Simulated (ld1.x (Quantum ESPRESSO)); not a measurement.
Building the PAW potential for Zr (Z = 40) (revPBE, scalar-relativistic).

The input file (ld1.x (Quantum ESPRESSO) 7.5):

```
&input
   title='Zr', zed=40., rel=1, dft='REVPBE', iswitch=3,
   config='[Kr] 4d2 5s0.5 5p0',
   nld=3, rlderiv=2.90, eminld=-7.0, emaxld=5.0, deld=0.02
 /
 &inputp
   pseudotype=3, lpaw=.true., tm=.true., lloc=-1, rcloc=1.90,
   nlcc=.true., new_core_ps=.true., rcore=1.70,
   which_augfun='PSQ', rmatch_augfun_nc=.true.,
   file_pseudopw='Zr.UPF', file_wfcaegen='ae.wfc', file_wfcncgen='nc.wfc', file_beta='beta', file_chi='chi', file_wfcusgen='us.wfc'
 /
6
4S  1  0   2.00   0.00  1.60  1.85  0.0
5S  2  0   0.50   0.00  1.60  1.85  0.0
4P  2  1   6.00   0.00  1.80  2.15  0.0
5P  3  1   0.00   0.00  1.80  2.15  0.0
4D  3  2   2.00   0.00  2.10  2.65  0.0
4D  3  2   0.00   1.15  2.10  2.65  0.0
 &test
   configts(1)='4s2 4p6 4d2 5s0.5 5p0'
 /
```

Command:

```bash
ld1.x < Zr.in > Zr.out
```

The program printed (shortened: banner, matrices, multipoles, cross overlaps and the repeated all-electron block are left out):

```
Program LD1 v.7.5
     --------------------------- All-electron run ----------------------------

     Zr
     scalar relativistic calculation

     atomic number is 40.00
     dft =REVPBE   lsd =0 sic =0 latt =0  beta=0.20 tr2=1.0E-14
     Exchange-correlation= REVPBE
                           (   1   4   4   4   0   0   0)
     mesh =1225 r(mesh) = 100.59681 a.u. xmin = -7.00 dx = 0.01250
     1 Ry =  13.60569312 eV, c = 137.03599908

     n l     nl                  e(Ry)          e(Ha)          e(eV)
     1 0     1S 1( 2.00)     -1310.9651      -655.4825    -17836.5887
     2 0     2S 1( 2.00)      -182.3071       -91.1536     -2480.4151
     2 1     2P 1( 6.00)      -162.6343       -81.3172     -2212.7527
     3 0     3S 1( 2.00)       -30.5234       -15.2617      -415.2913
     3 1     3P 1( 6.00)       -24.1144       -12.0572      -328.0934
     4 0     4S 1( 2.00)        -4.7698        -2.3849       -64.8960
     4 1     4P 1( 6.00)        -3.1501        -1.5751       -42.8595
     3 2     3D 1(10.00)       -13.6039        -6.8020      -185.0907
     4 2     4D 1( 2.00)        -0.9888        -0.4944       -13.4536
     5 0     5S 1( 0.50)        -0.9382        -0.4691       -12.7650
     5 1     5P 1( 0.00)        -0.6468        -0.3234        -8.8005

     final scf error:  9.4E-15 reached in  27 iterations

     Etot =   -7196.514425 Ry,   -3598.257212 Ha,  -97913.566819 eV

     Ekin =    7399.691822 Ry,    3699.845911 Ha,  100677.936132 eV
     Encl =  -17298.496586 Ry,   -8649.248293 Ha, -235358.036042 eV
     Eh   =    2930.004972 Ry,    1465.002486 Ha,   39864.748498 eV
     Exc  =    -227.714632 Ry,    -113.857316 Ha,   -3098.215407 eV

     normalization and overlap integrals

     s(1S/1S) =  1.000000  <r> =   0.0371  <r2> =    0.0019  r(max) =   0.0241
     s(2S/2S) =  1.000000  <r> =   0.1626  <r2> =    0.0312  r(max) =   0.1368
     s(2P/2P) =  1.000000  <r> =   0.1417  <r2> =    0.0245  r(max) =   0.1093
     s(3S/3S) =  1.000000  <r> =   0.4583  <r2> =    0.2408  r(max) =   0.4060
     s(3P/3P) =  1.000000  <r> =   0.4620  <r2> =    0.2488  r(max) =   0.4010
     s(4S/4S) =  1.000000  <r> =   1.2135  <r2> =    1.6693  r(max) =   1.0764
     s(4P/4P) =  1.000000  <r> =   1.3660  <r2> =    2.1388  r(max) =   1.1748
     s(3D/3D) =  1.000000  <r> =   0.4524  <r2> =    0.2476  r(max) =   0.3495
     s(4D/4D) =  1.000000  <r> =   2.0631  <r2> =    5.1219  r(max) =   1.5662
     s(5S/5S) =  1.000000  <r> =   3.3235  <r2> =   12.4487  r(max) =   2.9260
     s(5P/5P) =  1.000000  <r> =   4.0963  <r2> =   18.9272  r(max) =   3.5738

     ------------------------ End of All-electron run ------------------------

     --------------------- Generating PAW atomic setup --------------------

      Generating local potential from pseudized AE potential:
      Matching radius rcloc =   1.9000

      Local pseudo, rcloc= 1.889 Estimated cut-off energy=     6.71 Ry

      Computing core charge for nlcc:

       r > 1.71 : true rho core
      Core charge pseudized with two Bessel functions
      Integrated core pseudo-charge :   0.24
      Wfc-us  4S rcutus= 1.842  Estimated cut-off energy=    15.89 Ry
      Wfc-us  5S rcutus= 1.842  Estimated cut-off energy=    31.79 Ry
      Wfc-us  4P rcutus= 2.141  Estimated cut-off energy=    18.53 Ry
      Wfc-us  5P rcutus= 2.141  Estimated cut-off energy=    34.48 Ry
      Wfc-us  4D rcutus= 2.681  Estimated cut-off energy=    16.24 Ry
      Wfc-us  4D rcutus= 2.681  Estimated cut-off energy=    13.96 Ry

     Required augmentation: PSQ   radius:    2.650000

     Q pseudized with Bessel functions
     Expected ecutrho=     142.1452 due to l1=  0   l2=  2

     Estimated PAW energy = -306.140011 Ryd

     ------------------- End of pseudopotential generation -------------------

     Computing logarithmic derivative in   2.90778
     Computing logarithmic derivative in   2.90778
     Computing the partial wave expansion
     R is outside the sphere for l=    0 j= 0.00
     R is outside the sphere for l=    0 j= 0.00
     R is outside the sphere for l=    1 j= 0.00
     R is outside the sphere for l=    1 j= 0.00
     R is outside the sphere for l=    2 j= 0.00
     R is outside the sphere for l=    2 j= 0.00

     ---------------------- Testing the pseudopotential ----------------------

     Zr
     scalar relativistic calculation

     atomic number is 40.00   valence charge is 12.00
     dft = SLA  PW   REVX PBC   lsd =0 sic =0 latt =0  beta=0.20 tr2=1.0E-14
     mesh =1225 r(mesh) = 100.59681 xmin = -7.00 dx = 0.01250

     n l     nl             e AE (Ry)        e PS (Ry)    De AE-PS (Ry)
     1 0     4S   1( 2.00)       -4.76977       -4.76975       -0.00002
     2 1     4P   1( 6.00)       -3.15012       -3.15010       -0.00002
     3 2     4D   1( 2.00)       -0.98882       -0.98881       -0.00001
     2 0     5S   1( 0.50)       -0.93821       -0.93820       -0.00001
     3 1     5P   1( 0.00)       -0.64682       -0.64682       -0.00000

     eps = 2.3E-15  iter =  4

     Etot =   -7196.514425 Ry,   -3598.257212 Ha,  -97913.566819 eV
     Etotps =  -306.140004 Ry,    -153.070002 Ha,   -4165.246951 eV

     Ekin =     135.340663 Ry,      67.670331 Ha,    1841.403527 eV
     Encl =    -279.145840 Ry,    -139.572920 Ha,   -3797.972634 eV
     Ehrt =      65.379787 Ry,      32.689894 Ha,     889.537319 eV
     Ecxc =    -227.714614 Ry,    -113.857307 Ha,   -3098.215163 eV
     (Ecc =      -0.148445 Ry,      -0.074222 Ha,      -2.019697 eV)

     ---------------------- End of pseudopotential test ----------------------
```

The ghost test of this file was not conclusive. Its overlap operator is not positive definite in a basis up to 400 Ry (lowest eigenvalue s -0.42, p -0.29), so the file is unfit for use: the generalised eigenproblem breaks down once the basis is large enough, and its test numbers describe a broken file.

Generation and configuration tests took about 2.5 s on one core of a shared server CPU.
